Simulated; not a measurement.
Reactions of `O[SiH](S)[SnH3]`.

Program: an electronic-structure code. Geometries: PBE0-D4/def2-TZVP. ΔE: electronic, gas phase. CCSD(T)/CBS is the MP2 limit (def2-TZVPP, def2-QZVPP) plus CCSD(T) − MP2 in def2-TZVPP, frozen cores. This one scheme is used for every species, atoms too. For atomizations the MP2-based limit and the directly extrapolated one differ by several kJ/mol either way, and by 10 to 25 for some Ge, Se and Sn compounds, so smaller differences from it don't rank the levels. DFT in def2-TZVPP. B3LYP here is the variant with VWN-RPA as its local correlation; programs differ in this. Open shells (•) are unrestricted, without spin–orbit coupling. Spin–orbit coupling would lower the free atoms: a little for O, S, Si; strongly for Sn. def2 core potentials past Kr. Bonds to Ge, Sn are less sure, by a few kJ/mol each and by 10 to 20 or more in all where they break to atoms, as the def2 sets lack core-valence functions. Scalar relativity is left out up to krypton. Each species was taken in one conformer, which may not be the lowest.

| reaction | B3LYP-D4 (eV) | CCSD/CBS(def2) (eV) | CCSD(T)/CBS(def2) (eV) |
| --- | --- | --- | --- |
| `O[SiH](S)[SnH3]` + `[NH2][GeH3]` → `[NH2][GeH2][SnH3]` + `O[SiH2]S` | -0.29 | -0.32 | -0.30 |
| `O[SiH](S)[SnH3]` + `BO[SiH2][SiH2]O` → `BO[SiH](O)S` + `O[SiH2][SiH2][SnH3]` | -0.48 | -0.51 | -0.52 |
| `O[SiH](S)[SnH3]` + CH₃OH → `CO[SiH](O)S` + `[SnH4]` | -1.01 | -0.99 | -0.96 |
| `O[SiH](S)[SnH3]` → `O[SiH]` + `[SH][SnH3]` | 2.10 | 2.14 | 2.17 |
| `O[SiH](S)[SnH3]` + HCl → `O[SiH](S)Cl` + `[SnH4]` | -0.93 | -0.91 | -0.90 |
| `O[SiH](S)[SnH3]` + `O[SiH2][SiH3]` → `O[SiH2][SiH2][SnH3]` + `O[SiH2]S` | -0.21 | -0.24 | -0.25 |
| `O[SiH](S)[SnH3]` + NH₃ → `N[SiH](O)S` + `[SnH4]` | -0.51 | -0.51 | -0.48 |
| `O[SiH](S)[SnH3]` + CH₃SH → `C[S][SnH3]` + `O[SiH2]S` | -0.40 | -0.44 | -0.43 |
| `O[SiH](S)[SnH3]` + `C=O` → `O=C[SiH](O)[SnH3]` + H₂S | 0.82 | 0.88 | 0.88 |
| `O[SiH](S)[SnH3]` → 6 H• + O• + S• + Si• + Sn• | 30.08 | 30.10 | 30.56 |

Largest T1 diagnostic: 0.016, for `O[SiH]`.

Wall times of runs on species here (2 to 12 atoms): PBE0-D4/def2-TZVPP single point (22 runs), 0.2 to 4.7 s each on 2 to 4 threads; CCSD(T)/def2-QZVPP single point (8 runs), 0.95 to 87 s each on 2 to 4 threads, plus one NVIDIA H100 GPU for one of the runs; PBE0-D4/def2-TZVP relaxation (22 runs), 0.6 s to 2.1 min each on 2 to 4 threads; PBE0-D4/def2-TZVP vibrational analysis (20 runs), 1.5 s to 3 min each on 2 to 4 threads. They ran on various AMD EPYC, Arm Neoverse and Intel Xeon processors (where recorded). Some hosts and some GPUs were shared with other jobs. The program was a development build.
